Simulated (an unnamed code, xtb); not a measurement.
One start relaxed at several levels (xtb for GFN2-xTB, else the unnamed code in def2-TZVP; correlated levels with the program's default frozen cores; the unnamed code runs unrestricted): SiH2F, start shape: pyramidal, angles summing to 284°.

```xyz
4

Si     0.1339     0.4074     0.3938
H     -0.1528     0.7879    -0.8959
H     -1.0194    -0.3248     0.5496
F      1.0384    -0.8706    -0.0476
```
Charge 0, spin multiplicity 2.

Bonds are judged by distance (1.2 times the sum of covalent radii, 1.32 for bridging hydrogen, 1.5 where pieces are held stiffly; atoms across a flat four-ring of two O, N, S or halogen bridges, and doubly bridged s-block atoms, are not joined).

The multiplicity alone is fixed; the levels may sit in different spatial states.

```json
[
 {"level": "GFN2-xTB", "first stationary point": "minimum", "lowering from it (kcal/mol)": "0.0", "final structure": "same bonds, pyramidal, angles summing to 330°", "point group": "Cs", "F–Si bonds (Å)": "1.621", "Si–H bonds (Å)": "1.448", "lowest mode (cm⁻¹)": "558", "rough cost (core-s, shared machine)": "-"},
 {"level": "HF", "first stationary point": "minimum", "lowering from it (kcal/mol)": "0.0", "final structure": "same bonds, pyramidal, angles summing to 328°", "point group": "Cs", "F–Si bonds (Å)": "1.580", "Si–H bonds (Å)": "1.475", "lowest mode (cm⁻¹)": "768", "rough cost (core-s, shared machine)": "20"},
 {"level": "MP2", "first stationary point": "minimum", "lowering from it (kcal/mol)": "0.0", "final structure": "same bonds, pyramidal, angles summing to 328°", "point group": "Cs", "F–Si bonds (Å)": "1.607", "Si–H bonds (Å)": "1.479", "lowest mode (cm⁻¹)": "724", "rough cost (core-s, shared machine)": "40"},
 {"level": "CCSD(T)", "first stationary point": "minimum", "lowering from it (kcal/mol)": "0.0", "final structure": "same bonds, pyramidal, angles summing to 328°", "point group": "Cs", "F–Si bonds (Å)": "1.605", "Si–H bonds (Å)": "1.484", "lowest mode (cm⁻¹)": "716", "rough cost (core-s, shared machine)": "700"}
]
```

GFN2-xTB: This xTB method has no spin polarisation; the multiplicity only sets the occupations.
HF: At the end point <S²> = 0.75.
MP2, CCSD(T): At the end point <S²> of the reference = 0.75.
